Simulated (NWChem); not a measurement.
System: C$_{4}$H$_{16}$Al$_{2}$N$_{2}$; SMILES of its parts C[N](C)[AlH2].C[N](C)[AlH2]

NWChem input:

```
start job
memory heap 200 mb stack 900 mb global 1100 mb
geometry units angstroms noautosym nocenter noautoz
  Al     0.010702     1.344913    -0.064705
  Al    -0.010702    -1.344913    -0.064705
  N      0.000000     0.000000     1.481561
  C      0.007601    -1.150025     2.386359
  C     -0.007601     1.150025     2.386359
  H      0.905769    -1.145916     3.032578
  H     -0.890596    -1.156703     3.032348
  H      0.015133    -2.136654     1.884575
  H     -0.905769     1.145916     3.032578
  H      0.890596     1.156703     3.032348
  H     -0.015133     2.136654     1.884575
  H      1.408135     2.111225    -0.080422
  H     -1.380078     2.123457    -0.087119
  N      0.000000     0.000000    -1.473106
  C      1.209515    -0.009801    -2.303810
  C     -1.209515     0.009801    -2.303810
  H      1.239574    -0.903280    -2.951437
  H      1.253430     0.882873    -2.951752
  H      2.109942    -0.016858    -1.673947
  H     -1.239574     0.903280    -2.951437
  H     -1.253430    -0.882873    -2.951752
  H     -2.109942     0.016858    -1.673947
  H      1.380078    -2.123457    -0.087119
  H     -1.408135    -2.111225    -0.080422
end
basis spherical
  Al library 6-31g*
  N library 6-31g*
  C library 6-31g*
  H library 6-31g*
end
dft
  xc hfexch
  iterations 150
  mulliken
end
task dft energy
esp
  recalculate
  probe 0.07
  range 0.3
  factor 1.0
  spacing 0.02
end
task esp
```

Excerpt of the output:

```
             Northwest Computational Chemistry Package (NWChem) 7.3.0
             --------------------------------------------------------

                             Geometry "geometry" -> ""
                             -------------------------

 Output coordinates in angstroms (scale by  1.889725989 to convert to a.u.)

  No.       Tag          Charge          X              Y              Z
 ---- ---------------- ---------- -------------- -------------- --------------
    1 Al                  13.0000     0.01070200     1.34491300    -0.06470500
    2 Al                  13.0000    -0.01070200    -1.34491300    -0.06470500
    3 N                    7.0000     0.00000000     0.00000000     1.48156100
    4 C                    6.0000     0.00760100    -1.15002500     2.38635900
    5 C                    6.0000    -0.00760100     1.15002500     2.38635900
    6 H                    1.0000     0.90576900    -1.14591600     3.03257800
    7 H                    1.0000    -0.89059600    -1.15670300     3.03234800
    8 H                    1.0000     0.01513300    -2.13665400     1.88457500
    9 H                    1.0000    -0.90576900     1.14591600     3.03257800
   10 H                    1.0000     0.89059600     1.15670300     3.03234800
   11 H                    1.0000    -0.01513300     2.13665400     1.88457500
   12 H                    1.0000     1.40813500     2.11122500    -0.08042200
   13 H                    1.0000    -1.38007800     2.12345700    -0.08711900
   14 N                    7.0000     0.00000000     0.00000000    -1.47310600
   15 C                    6.0000     1.20951500    -0.00980100    -2.30381000
   16 C                    6.0000    -1.20951500     0.00980100    -2.30381000
   17 H                    1.0000     1.23957400    -0.90328000    -2.95143700
   18 H                    1.0000     1.25343000     0.88287300    -2.95175200
   19 H                    1.0000     2.10994200    -0.01685800    -1.67394700
   20 H                    1.0000    -1.23957400     0.90328000    -2.95143700
   21 H                    1.0000    -1.25343000    -0.88287300    -2.95175200
   22 H                    1.0000    -2.10994200     0.01685800    -1.67394700
   23 H                    1.0000     1.38007800    -2.12345700    -0.08711900
   24 H                    1.0000    -1.40813500    -2.11122500    -0.08042200

 Effective nuclear repulsion energy (a.u.)     577.5605036344

  xc_inp: hfexch multiplicative factor not found.

                                 NWChem DFT Module
                                 -----------------

 Summary of "ao basis" -> "ao basis" (spherical)
 ------------------------------------------------------------------------------
       Tag                 Description            Shells   Functions and Types
 ---------------- ------------------------------  ------  ---------------------
 Al                          6-31g*                  8       18   4s3p1d
 N                           6-31g*                  6       14   3s2p1d
 C                           6-31g*                  6       14   3s2p1d
 H                           6-31g*                  2        2   2s

[...]

                     NWChem Electrostatic Potential Fit Module
                     -----------------------------------------

 Atom parameters

 Number of atoms is                                   24
 Number of basis functions is                        152

 Grid parameters

 Maximum number of grid points is                  69607
 Number of grid points is                          69606
 Grid range                                     0.300000 nm
 Grid spacing                                   0.020000 nm
 Probe radius                                   0.070000 nm
 Atom radius factor                             1.000000

 Atomic radii

    1    0.100000
    6    0.147000
    7    0.140000
   13    0.195000
 FASTESP  F
  using M.O. file = ./job.movecs

    Atom              Coordinates                           Charge

                                                  ESP

    1 Al    0.001070    0.134491   -0.006471    0.432575
    2 Al   -0.001070   -0.134491   -0.006471    0.438032
    3 N     0.000000    0.000000    0.148156   -0.448414
    4 C     0.000760   -0.115003    0.238636    0.093102
    5 C    -0.000760    0.115003    0.238636    0.097511
    6 H     0.090577   -0.114592    0.303258    0.022958
    7 H    -0.089060   -0.115670    0.303235    0.022902
    8 H     0.001513   -0.213665    0.188458    0.079664
    9 H    -0.090577    0.114592    0.303258    0.020958
   10 H     0.089060    0.115670    0.303235    0.021710
   11 H    -0.001513    0.213665    0.188458    0.079055
   12 H     0.140814    0.211123   -0.008042   -0.267799
   13 H    -0.138008    0.212346   -0.008712   -0.268073
   14 N     0.000000    0.000000   -0.147311    0.235511
   15 C     0.120952   -0.000980   -0.230381   -0.092332
   16 C    -0.120952    0.000980   -0.230381   -0.094820
   17 H     0.123957   -0.090328   -0.295144    0.023926
   18 H     0.125343    0.088287   -0.295175    0.025375
   19 H     0.210994   -0.001686   -0.167395    0.032994
   20 H    -0.123957    0.090328   -0.295144    0.024431
   21 H    -0.125343   -0.088287   -0.295175    0.024757
   22 H    -0.210994    0.001686   -0.167395    0.034797
   23 H     0.138008   -0.212346   -0.008712   -0.269502
   24 H    -0.140814   -0.211123   -0.008042   -0.269320
                                            ------------
                                                0.000000

 Dipole moment                                  0.135772

 Quadrupole moment Qxx                        -12.954446
                   Qyy                        -15.466138
                   Qzz                         28.420584

 RMS deviation kJ/mol                           0.051026

 RRMS %                                        35.645671
```

Level: Hartree-Fock/6-31G* (spherical d). The geometry was optimised at PBE0/def2-SVP. Not confirmed as a minimum by frequencies.
